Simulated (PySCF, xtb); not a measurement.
Ga(H)2(NCO) (CH2GaNO), SMILES [N]([GaH2])=C=O.

GFN2-xTB in xtb 6.7.1 at its own geometry gives an orbital gap of 5.20 eV and a dipole moment of 2.73 D.

Coordinates come from a ωB97X-D3(BJ)/def2-SVP optimisation.

Q: What does PySCF with HF/def2-TZVPD give? (Estimate from the structure and the level; the computed values follow.)

A: gap 12.14 eV (levels -11.37 and 0.78 eV), dipole 3.41 D.
